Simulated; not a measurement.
`C[CH](C)[AlH][Cl]` + acetonitrile → `[CH3][AlH][Cl]` + `CC(C)C#N`  (formal exchange of groups at the Al–C bond)

Program: an electronic-structure code. Geometries: PBE0-D4/def2-TZVP. ΔE: electronic, gas phase. CCSD(T)/CBS is the MP2 limit (def2-TZVPP, def2-QZVPP) plus CCSD(T) − MP2 in def2-TZVPP, frozen cores. This one scheme is used for every species. DFT in def2-TZVPP. Each species was taken in one conformer, which may not be the lowest.

| species | B97M-V energy (Eh) |
| --- | --- |
| `C[CH](C)[AlH][Cl]` | -821.72551 |
| `CC#N` | -132.79760 |
| `[CH3][AlH][Cl]` | -743.07789 |
| `CC(C)C#N` | -211.45653 |

**Question.** Work out ΔE.

**Answer.** ΔE = (-743.07789) + (-211.45653) − (-821.72551) − (-132.79760) = -0.01131 Eh = -29.7 kJ/mol. CCSD(T)/CBS gives -29.7 kJ/mol.

Largest T1 diagnostic among the species: 0.012.

Leaving LDA and LC-ωPBE aside and taking each functional with its dispersion term where it has one, the values, not all of them listed here, spread over 6.2 kJ/mol, from B97M-V to revPBE-D4. From BLYP to BHLYP (50 % exact exchange), in def2-TZVPP and without D4, ΔE moves by −3.5 kJ/mol. In def2-TZVPP, CCSD(T) changes the Hartree–Fock value by +4.6 kJ/mol (the triples alone add +0.5 kJ/mol) and MP2 changes it by +3.7 kJ/mol.

Wall times of runs on species here (6 to 13 atoms): LC-wPBE/def2-TZVPP single point (2 runs), 0.6 to 1.6 s each on 4 threads; PBE0-D4/def2-TZVP vibrational analysis (4 runs), 12 s to 3.1 min each on 2 to 4 threads. The processor was Intel Xeon Platinum 8488C (where recorded). Some hosts were shared with other jobs. The program was a development build.
